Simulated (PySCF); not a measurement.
NMR parameters of GaH2I

GaH2I, point group C2v.

Bonds: Ga1-I4 2.495 Å. Ga1 carries H2, H3.

GIAO calculations in PySCF 2.14.0 with density-fitted response routines on the PBE0-D3(BJ)/def2-SVP structure: isolated species, scalar relativity only through the core potential, equivalent atoms averaged; basis pcSseg-1 (pcSseg-2 on Ga, def2-TZVP on I).

Question: Give the isotropic shieldings (ppm) with B3LYP, PBE, PBE0.

Answer: 
```csv
atoms,environment,B3LYP,PBE,PBE0
Ga1,"Ga bonded to I, 2 H",1114,1068,1166
H2/H3,hydrogen on a Ga bonded to I,24.39,23.90,24.38
HOMO–LUMO gap (eV),–,4.95,3.58,5.45
```

Question: And the chemical shifts, against references computed in the same way?

Answer: 
```
atoms  nucleus, reference  B3LYP   PBE  PBE0
  Ga1  71Ga, [Ga(H2O)6]3+    685   679   651
H2/H3             1H, TMS   6.99  7.30  6.89
```

Question: Which part of the shielding of Ga1 depends on the functional?

Answer: Diamagnetic: B3LYP 2638, PBE 2639, PBE0 2639 ppm; paramagnetic: B3LYP -1524, PBE -1570, PBE0 -1473 ppm. The diamagnetic part, set mainly by inner electrons, hardly moves; the paramagnetic part goes with low-lying magnetically allowed excitations and carries the spread.

I is described by an effective core potential, so it has no shielding of its own here; spin–orbit effects on the atoms bonded to it, which can be large, are absent, and the values of these neighbours are rough. Relativistic effects, spin–orbit coupling among them, are left out; they matter for Ga and for the light atoms bonded to it.

Run times: 3 timed runs behind this (inputs of 4 atoms) needed 6 to 10 s of wall time each, on one thread (processor not recorded).
